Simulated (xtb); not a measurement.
C3H6OSi, SMILES C1=C[SiH2]CO1. All values are semi-empirical tight-binding results from xtb (GFN2-xTB unless named), good for trends rather than for accurate numbers. The structure is a stationary point at GFN2-xTB. This is a generated structure with no PubChem entry under its InChIKey; it may be hypothetical. One conformer was computed; it need not be the lowest.

```json
{
  "point_group_as_xtb_finds_it": "Cs",
  "orbital_gap": "4.17 eV",
  "dipole_moment": "1.00 D",
  "zero_point_energy": "49.4 kcal/mol",
  "G − E(el) at 298.15 K (modified RRHO)": "31.6 kcal/mol",
  "static polarisability (D4 model)": "66.4 bohr³",
  "solvation energy, GFN2-xTB/ALPB(water)": "-0.1 kcal/mol",
  "solvation energy, GFN2-xTB/ALPB(ether)": "-3.6 kcal/mol"
}
```
